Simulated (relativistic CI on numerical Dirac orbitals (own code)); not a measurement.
## Electric-dipole transitions in Bk XXIV

Method of calculation: Dirac-Coulomb-Breit CI, orbitals from a KLI potential per configuration, a model potential for QED, unscaled Slater integrals (own radial code, finite nucleus).

Configuration list (outside the closed core [Kr] 4d10 4f14): 5s2 5p6 5d6, 5s2 5p6 5d5 5f, 5s2 5p5 5d7, 5s2 5p4 5d8, 5s2 5p6 5d5 6s, 5s2 5p6 5d5 5g, 5s 5p6 5d7, 5s2 5p6 5d5 6p, 5s2 5p6 5d4 6s2, 5s2 5p6 5d4 5f 6s, 5p6 5d8, 5s2 5p6 5d5 6d, 5s2 5p6 5d5 7s, 5s 5p6 5d5 6s2, 5s 5p6 5d6 6s, 5p6 5d7 6s. Levels of other configurations are missing.

| λ vac (nm) | Lower | Upper | A (s⁻¹) | log gf | S velocity/length |
| --- | --- | --- | --- | --- | --- |
| 8.3485 | 5s2 5p6 5d6 5D_4 [5] | 5s2 5p6 5d5 5f 3H°_5 [197] | 1.59e+10 | -0.74 | 0.73 |
| 8.3641 | 5s2 5p6 5d6 5D_3 [4] | 5s2 5p5 5d7 3F°_4 [191] | 1.83e+10 | -0.76 | 0.56 |
| 8.3969 | 5s2 5p6 5d6 5D_3 [4] | 5s2 5p6 5d5 5f 3F°_4 [185] | 2.42e+10 | -0.64 | 0.64 |
| 8.4154 | 5s2 5p6 5d6 5D_3 [4] | 5s2 5p6 5d5 5f 3F°_4 [181] | 4.70e+10 | -0.35 | 0.62 |
| 8.4696 | 5s2 5p6 5d6 3G_5 [7] | 5s2 5p6 5d5 5f 5H°_6 [199] | 2.22e+10 | -0.51 | 0.69 |
| 8.4772 | 5s2 5p6 5d6 3G_5 [7] | 5s2 5p6 5d5 5f 3H°_5 [197] | 3.30e+10 | -0.41 | 0.65 |
| 8.4850 | 5s2 5p6 5d6 5D_3 [4] | 5s2 5p6 5d5 5f 3D°_3 [172] | 4.88e+10 | -0.43 | 0.59 |
| 8.4884 | 5s2 5p6 5d6 3H_6 [8] | 5s2 5p6 5d5 5f 5H°_6 [199] | 2.30e+10 | -0.49 | 0.60 |
| 8.4960 | 5s2 5p6 5d6 3H_6 [8] | 5s2 5p6 5d5 5f 3H°_5 [197] | 1.76e+10 | -0.68 | 0.66 |
| 8.5148 | 5s2 5p6 5d6 3G_5 [7] | 5s2 5p5 5d7 3H°_6 [194] | 2.36e+10 | -0.48 | 0.48 |
| 8.5264 | 5s2 5p6 5d6 5D_4 [5] | 5s2 5p6 5d5 5f 3D°_3 [172] | 3.98e+10 | -0.52 | 0.60 |
| 8.5296 | 5s2 5p6 5d6 5D_4 [5] | 5s2 5p6 5d5 5f 5G°_5 [171] | 4.69e+10 | -0.25 | 0.59 |
| 8.5594 | 5s2 5p6 5d6 5D_4 [5] | 5s2 5p6 5d5 5f 3F°_4 [163] | 3.98e+10 | -0.41 | 0.55 |
| 8.5732 | 5s2 5p6 5d6 3F_4 [1] | 5s2 5p6 5d5 5f 3I°_5 [71] | 5.16e+10 | -0.20 | 0.56 |
| 8.5732 | 5s2 5p6 5d6 5D_1 [6] | 5s2 5p6 5d5 5f 5G°_2 [166] | 3.55e+10 | -0.71 | 0.61 |
| 8.5891 | 5s2 5p6 5d6 3F_4 [1] | 5s2 5p5 5d7 3H°_5 [69] | 1.83e+10 | -0.65 | 0.70 |
| 8.5910 | 5s2 5p6 5d6 3H_6 [8] | 5s2 5p6 5d5 5f 3L°_7 [183] | 7.97e+10 | 0.12 | 0.62 |
| 8.6261 | 5s2 5p6 5d6 3D_3 [10] | 5s2 5p5 5d7 3G°_3 [192] | 3.51e+10 | -0.56 | 0.66 |
| 8.6324 | 5s2 5p6 5d6 3G_5 [7] | 5s2 5p6 5d5 5f 3I°_6 [175] | 1.92e+10 | -0.56 | 0.65 |
| 8.6519 | 5s2 5p6 5d6 3H_6 [8] | 5s2 5p6 5d5 5f 3I°_6 [175] | 2.54e+10 | -0.43 | 0.52 |
| 8.6791 | 5s2 5p6 5d6 3F_2 [9] | 5s2 5p6 5d5 5f 5G°_3 [177] | 3.40e+10 | -0.57 | 0.63 |
| 8.6836 | 5s2 5p6 5d6 3H_6 [8] | 5s2 5p6 5d5 5f 5G°_5 [171] | 3.93e+10 | -0.31 | 0.54 |
| 8.6845 | 5s2 5p6 5d6 3P_2 [2] | 5s2 5p6 5d5 5f 3G°_3 [70] | 5.00e+10 | -0.40 | 0.59 |
| 8.6947 | 5s2 5p6 5d6 3G_5 [7] | 5s2 5p6 5d5 5f 3F°_4 [163] | 4.87e+10 | -0.30 | 0.54 |
| 8.7004 | 5s2 5p6 5d6 3H_6 [8] | 5s2 5p6 5d5 5f 3H°_6 [169] | 2.06e+10 | -0.52 | 0.65 |
| 8.7092 | 5s2 5p6 5d6 3H_6 [8] | 5s2 5p6 5d5 5f 3H°_5 [165] | 4.07e+10 | -0.29 | 0.57 |
| 8.7102 | 5s2 5p6 5d6 3P_2 [2] | 5s2 5p5 5d7 3F°_2 [66] | 2.80e+10 | -0.80 | 0.56 |
| 8.7339 | 5s2 5p6 5d6 3P_2 [2] | 5s2 5p6 5d5 5f 7F°_2 [65] | 3.16e+10 | -0.74 | 0.49 |
| 8.7373 | 5s2 5p6 5d6 3F_4 [1] | 5s2 5p5 5d7 5F°_4 [60] | 1.48e+10 | -0.82 | 0.65 |
| 8.7900 | 5s2 5p6 5d6 3G_5 [7] | 5s2 5p6 5d5 5f 5H°_5 [151] | 2.66e+10 | -0.47 | 0.60 |
| 8.7932 | 5s2 5p6 5d6 3F_4 [1] | 5s2 5p6 5d5 5f 5F°_4 [57] | 3.44e+10 | -0.45 | 0.61 |
| 8.8229 | 5s2 5p6 5d6 3G_5 [7] | 5s2 5p6 5d5 5f 5F°_4 [145] | 3.65e+10 | -0.42 | 0.55 |
| 8.9618 | 5s2 5p6 5d6 3F_4 [1] | 5s2 5p6 5d5 5f 5F°_3 [50] | 3.90e+10 | -0.48 | 0.56 |
| 8.9895 | 5s2 5p6 5d6 3F_4 [1] | 5s2 5p6 5d5 5f 5G°_5 [49] | 8.24e+09 | -0.96 | 0.63 |
| 8.9931 | 5s2 5p6 5d6 3G_5 [7] | 5s2 5p6 5d5 5f 5G°_4 [121] | 2.22e+10 | -0.62 | 0.49 |
| 9.0459 | 5s2 5p6 5d6 3F_4 [1] | 5s2 5p6 5d5 5f 3H°_4 [47] | 1.52e+10 | -0.77 | 0.79 |
| 9.0719 | 5s2 5p6 5d6 3F_4 [1] | 5s2 5p5 5d7 3D°_3 [45] | 1.91e+10 | -0.78 | 0.35 |
| 9.2603 | 5s2 5p6 5d6 3H_6 [8] | 5s2 5p6 5d5 5f 3H°_5 [89] | 2.97e+10 | -0.38 | 0.53 |
| 9.2971 | 5s2 5p6 5d6 3F_4 [1] | 5s2 5p5 5d7 3D°_3 [43] | 4.13e+10 | -0.43 | 0.51 |
| 9.3115 | 5s2 5p6 5d6 3G_5 [7] | 5s2 5p6 5d5 5f 3F°_4 [86] | 2.16e+10 | -0.60 | 0.54 |
| 9.3464 | 5s2 5p6 5d6 3H_6 [8] | 5s2 5p5 5d7 3G°_5 [85] | 1.49e+10 | -0.67 | 0.46 |
| 9.4775 | 5s2 5p6 5d6 3F_4 [1] | 5s2 5p5 5d7 3F°_4 [40] | 1.67e+10 | -0.70 | 0.91 |
| 9.4915 | 5s2 5p6 5d6 3H_6 [8] | 5s2 5p5 5d7 3H°_6 [75] | 2.01e+10 | -0.45 | 0.55 |
| 9.5562 | 5s2 5p6 5d6 5D_4 [5] | 5s2 5p5 5d7 5D°_4 [62] | 1.50e+10 | -0.73 | 0.83 |
| 9.6261 | 5s2 5p6 5d6 3P_2 [2] | 5s2 5p5 5d7 3P°_2 [39] | 2.25e+10 | -0.81 | 0.58 |

Terms are leading LS components. Brackets give the number of a level in order of energy, since labels repeat. The list gives strong lines, with weight on those to low levels, among the lowest 200 of 2842 levels, so that lines to higher ones, which can be the strongest, are missing. Levels whose partners in the same complex of configurations lie outside the list can be far off, and so can their lines. Rates are taken at the computed energies, electric ones in the length gauge. A velocity-to-length ratio far from 1 marks an uncertain rate.

At this charge energies of transitions that change n are usually good to better than 1 %, and those within a shell (Δn = 0) to a few per cent. Terms inside the open d or f shell come out 10 to 20 % too wide with unscaled integrals.

LS names give the leading component of a level, which can be under half, so a name can repeat, a term be missing and a line seem to break the LS rules.

The calculation behind this took 3.9 s (wall time) on one thread (processor not recorded).
